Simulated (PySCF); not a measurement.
Constitutional and geometric isomers with formula C3H4O. Isolated molecules, 0 K electronic values unless said otherwise. One relaxed conformer stands for each flexible species; it need not be the lowest. Strings in code marks are SMILES.

Method: PBE-D3(BJ)/def2-TZVP // M06-2X/def2-TZVP (PySCF). Excitations are Tamm–Dancoff values on a coarser integration grid. The basis has no diffuse functions, so Rydberg states are missing or too high.

```csv
species,S1 excitation (TDA) (eV),LUMO (eV),S1–T1 gap (TDA) (eV),dipole moment (D),S1 oscillator strength
`C#COC`,6.12,–,[?],[?],0.000
`C=C1CO1`,6.32,-0.28,1.67,1.52,[?]
`C=C=CO`,4.21,[?],0.40,–,0.000
`CC#CO`,5.20,[?],0.23,1.52,0.001
`O1C=C1C`,3.86,-0.91,[?],2.54,0.058
`C1C(C1)=O`,3.69,-2.06,0.61,[?],[?]
`OC1=CC1` (H–O–C–C torsion 180°),5.34,-0.07,[?],–,0.000
`OC1C=C1` (H–O–C–C torsion 97°),5.01,-1.06,0.40,–,0.003
```

Some entries are withheld; supply them.


- `C#COC`, S1–T1 gap (TDA) (eV): 0.44
- `C#COC`, dipole moment (D): 1.94
- `C=C1CO1`, S1 oscillator strength: 0.000
- `C=C=CO`, LUMO (eV): -1.32
- `CC#CO`, LUMO (eV): -0.34
- `O1C=C1C`, S1–T1 gap (TDA) (eV): 1.40
- `C1C(C1)=O`, dipole moment (D): 2.76
- `C1C(C1)=O`, S1 oscillator strength: 0.000
- `OC1=CC1` (H–O–C–C torsion 180°), S1–T1 gap (TDA) (eV): 0.80
